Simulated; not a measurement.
Isolated molecules relaxed with PBE0-D4/def2-TZVP; ΔE leaves out vibrations. CBS: MP2 limit from def2 TZ/QZ plus the TZ coupled-cluster correction, frozen cores. For Ga, Ge, Se outer-core shells are correlated without core-valence functions, which leaves a few kJ/mol of doubt a bond. Scalar relativity is left out up to krypton. Each species was taken in one conformer, which may not be the lowest.

Reaction (formal exchange of groups at the Se–Ge bond): `C[O][GeH]([Cl])[SeH]` + `[Cl][GaH][Cl]` → `[Cl][Ga]([Cl])[SeH]` + `C[O][GeH2][Cl]`

`C[O][GeH]([Cl])[SeH]`:

```xyz
10

C    -0.265    1.539    0.261
O     0.921    0.809    0.024
Ge    0.872   -0.944   -0.116
Cl    0.209   -1.740    1.773
Se   -0.642   -1.661   -1.759
H    -1.024    1.338   -0.504
H    -0.685    1.313    1.246
H    -0.009    2.600    0.226
H     2.309   -1.373   -0.401
H    -1.686   -1.881   -0.751
```

`[Cl][GaH][Cl]`:

Cartesian coordinates in Å:
```
Cl 1.292 1.243 -0.963
Ga -0.177 0.052 0.013
Cl 0.540 -1.780 0.825
H -1.655 0.485 0.125
```

`[Cl][Ga]([Cl])[SeH]`:

Z-matrix (Å, degrees):
```
Ga
Cl 1 2.125
Se 1 2.299 2 120.0
Cl 1 2.127 2 117.8 3 180.0
H 3 1.470 1 90.8 2 -179.9
```

`C[O][GeH2][Cl]`:

```xyz
9

C     1.007    0.274   -0.974
O     0.639   -0.530    0.125
Ge   -0.932   -0.225    0.877
Cl   -1.070   -1.677    2.436
H     1.993   -0.053   -1.310
H     0.309    0.171   -1.815
H     1.074    1.337   -0.707
H    -2.061   -0.474   -0.135
H    -0.959    1.177    1.504
```

```
               species  MP2/CBS(def2) energy (Eh)
`C[O][GeH]([Cl])[SeH]`                -5052.82805
       `[Cl][GaH][Cl]`                -2844.14339
 `[Cl][Ga]([Cl])[SeH]`                -5244.88610
      `C[O][GeH2][Cl]`                -2652.09525
```

(1) Work out ΔE.

Largest T1 diagnostic among the species: 0.011.

Answers

(1) ΔE = (-5244.88610) + (-2652.09525) − (-5052.82805) − (-2844.14339) = -0.00991 Eh = -26.0 kJ/mol. CCSD(T)/CBS gives -26.8 kJ/mol.

In def2-TZVPP, CCSD(T) changes the Hartree–Fock value by +8.1 kJ/mol (the triples alone add +1.6 kJ/mol) and MP2 changes it by +8.9 kJ/mol. The D4 term adds +4.4 kJ/mol with B3LYP and +2.5 kJ/mol with PBE0; it sums over pairs of atoms, weighted by their polarisabilities, and B3LYP, whose exchange is more repulsive, gets the larger term.

B3LYP here is the variant with VWN-RPA as its local correlation; programs differ in this.

Wall-clock times of runs on species here (4 to 10 atoms): PBE0-D4/def2-TZVPP single point (4 runs), 2.2 to 8.5 s each on 2 to 4 threads; PBE0-D4/def2-TZVP relaxation (4 runs), 16 s to 2 min each on 2 to 4 threads, plus one NVIDIA H100 GPU for one of the runs; CCSD(T)/def2-TZVPP single point (4 runs), 15 to 80 s each on 2 to 4 threads, plus one NVIDIA H100 GPU for one of the runs; PBE0-D4/def2-TZVP vibrational analysis (3 runs), 53 to 90 s each on 2 to 4 threads. They ran on various AMD EPYC and Arm Neoverse processors (where recorded). Some hosts and some GPUs were shared with other jobs. The program was a development build.
